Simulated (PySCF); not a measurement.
HCdFS (SMILES [F][Cd][SH]), singlet, geometry from GFN2-xTB (such geometries of metal compounds can be far from the true shape) (core potentials on Cd); B3LYP/def2-SVP, IEF-PCM(water) in PySCF.

A correct input:

The PySCF input:
```python
from pyscf import gto, scf, dft, solvent

mol = gto.Mole()
mol.atom = '''
    Cd    0.27237785   -0.13884116    0.38956985
    F    -0.36381088   -1.97634073    0.10467599
    S    -0.61002898    1.37195062   -1.17925333
    H    -0.03937530    2.50023252   -0.77338336
'''
mol.basis = 'def2-svp'
mol.ecp = {'Cd': 'def2-svp'}
mol.verbose = 4
mol.build()

mf = dft.RKS(mol)
mf.xc = 'b3lyp'
mf = mf.PCM()
mf.with_solvent.method = 'IEF-PCM'
mf.with_solvent.eps = 78.3553
mf.kernel()
```

It converges to -666.27228 Eh.

Edit:
```diff
 mf = mf.PCM()
-mf.with_solvent.method = 'IEF-PCM'
+mf.with_solvent.method = 'IEFPCM-SMD'
 mf.with_solvent.eps = 78.3553
```

Q: What does the program do after this edit?

A: The model's name is misspelt. The program stops before any SCF cycle: `RuntimeError: Unknown implicit solvent model: IEFPCM-SMD`.

Edit:
```diff
 mf.with_solvent.method = 'IEF-PCM'
-mf.with_solvent.eps = 78.3553
+mf.with_solvent.eps = 1.78
 mf.kernel()
```

Q: Predict the outcome of the edited job.

A: The optical dielectric constant of water was typed for the static one. The run ends without an error, but with the wrong result: -666.24811 Eh against -666.27228 Eh for the correct input (15.17 kcal/mol).
